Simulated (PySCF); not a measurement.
The vertical singlet excitations below were computed for one of the candidates. Method: TDDFT CAM-B3LYP/def2-SVPD, vertical, gas phase, core orbitals frozen in the response (PySCF). Geometries: PBE0-D3(BJ)/def2-SVP, one conformer each.

```csv
state,λ (nm),f
S1,255.4,0.012
S2,200.3,0.0019
S3,188.3,0.0059
S4,180.0,0.336
S5,169.3,0.0090
S6,166.4,0.015
```

Task: Which structure fits?
A. `CS/C(=C\F)C(F)(F)F`
B. `FC(F)(F)C(OC)=O`
C. `O=C(O)CC(F)(F)F`

Result: A. Its S1, at 4.85 eV, is the lowest among the candidates; the nearest of the others has S1 at 5.74 eV. S1 is HOMO→LUMO (95%). Löwdin shares by element: HOMO sulfur 66%, carbon 19% or more; LUMO carbon 58% or more, sulfur 12%, fluorine 9% or more (atoms not listed hold the other 22%). At the same level the other candidates give, for their lowest levels:
- `COC(=O)C(F)(F)F`: 216 nm (f 0.001); 156 nm (f 0.120); 147 nm (f 0.000); 143 nm (f 0.041); 138 nm (f 0.027); T1 5.18 eV; HOMO -10.69, LUMO 0.13 eV
- `O=C(O)CC(F)(F)F`: 213 nm (f 0.000); 157 nm (f 0.047); 144 nm (f 0.151); 141 nm (f 0.015); 135 nm (f 0.027); T1 5.31 eV; HOMO -10.38, LUMO 0.47 eV

Shape of the structure used: `[CH3:1][S:2]/[C:3](=[CH:4]\[F:5])[C:6]([F:7])([F:8])[F:9]`: C1–S2–C3–C4 106°, S2–C3–C6–F7 61°.
Triplets come from the Tamm–Dancoff approximation.

Run times: 3 timed runs behind this (TDDFT CAM-B3LYP/def2-SVPD; inputs of 11 to 13 atoms) took 2.1 to 2.4 min of wall time each, on one thread (processor not recorded).
